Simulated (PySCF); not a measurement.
These compounds are isomers of formula C4H8N2Si2.

A. `[C@H]1(C#N)[SiH2][C@H](N=C)[SiH2]1`
B. `C(=C/[SiH2][SiH2]N=C)/C#N`
C. SMILES CC1=C[SiH2]N[Si@H]1C#N
D. SMILES CC#C[SiH2][Si@@H](N)C#N

Spectrum 1. 1H NMR (300 MHz, computed): δ 8.82 (m, 1H), 8.80 (m, 1H), 7.50 (m, 1H), 6.29 (d, 1H), 5.41 (t, 2H), 4.27 (m, 2H). 13C{1H} NMR (computed): δ 177.5 (CH2), 163.4 (CH), 124.9 (CH), 124.3 (C).

Spectrum 2. 1H NMR (300 MHz, computed): δ 7.49 (d, 1H), 6.90 (d, 1H), 5.11 (m, 2H), 4.82 (m, 2H), 3.89 (m, 1H), 2.35 (m, 1H). 13C{1H} NMR (computed): δ 149.7 (CH2), 123.9 (C), 61.7 (CH), -4.3 (CH).

Spectrum 3. 1H NMR (300 MHz, computed): δ 4.92 (m, 1H), 4.44 (m, 1H), 4.40 (m, 1H), 2.16 (s, 3H), 0.85 (br s, 2H). 13C{1H} NMR (computed): δ 127.5 (C), 118.5 (C), 74.4 (C), 6.4 (CH3).

Spectrum 4. 1H NMR (300 MHz, computed): δ 7.02 (m, 1H), 5.36 (m, 1H), 5.30 (s, 1H), 5.29 (m, 1H), 2.37 (s, 3H), -0.13 (br s, 1H). 13C{1H} NMR (computed): δ 165.9 (C), 148.2 (CH), 125.7 (C), 26.8 (CH3).

Isolated molecule, one computed conformer, one averaged value for each set of equivalent atoms, non-relativistic. Shielding tensors at PBE0/pcSseg-1 (GIAO); coordinates at the GFN2-xTB level; PySCF.

Shifts are taken against calculated references (same method and geometry level): TMS for 1H (σ = 31.72 ppm) and 13C (σ = 186.93 ppm). Where no couplings were computed, multiplicities follow the n + 1 count of equivalent neighbours, and m marks all less simple cases (inequivalent or close neighbours, rings, F or P nearby). Shifts are as computed. Against solution values, carbons near 30 ppm lie about +3 ppm off and those near 130 ppm about +5 ppm. Of 1309 compounds with measured shifts, 239 miss one by over three times the rms of a fit or turn the order of signals round; such compounds aren't used in these exercises. OH and NH positions are gas-phase values without hydrogen bonding to other molecules.

Q: Which spectrum belongs to which compound?

A: 1–B, 2–A, 3–D, 4–C.

- Spectrum 1 (B): 4 13C signals; δC 163.4 is an alkene CH; δC 124.9 is an alkene CH.
- Spectrum 2 (A): 4 13C signals; δC 123.9 is a nitrile carbon; δC 61.7 is an sp3 CH bonded to N and 2 Si.
- Spectrum 3 (D): 4 13C signals; δC 127.5 is a nitrile carbon; δC 74.4 is an alkyne carbon.
- Spectrum 4 (C): 4 13C signals; δC 148.2 is an alkene CH; δC 125.7 is a nitrile carbon.

Run times: 4 timed runs behind this (PBE0/pcSseg-1 NMR shielding; inputs of 16 atoms) took 32 to 72 s of wall time each, on one thread of Arm Neoverse N1 or Arm Neoverse V1. The hosts were shared, so the times are rough.
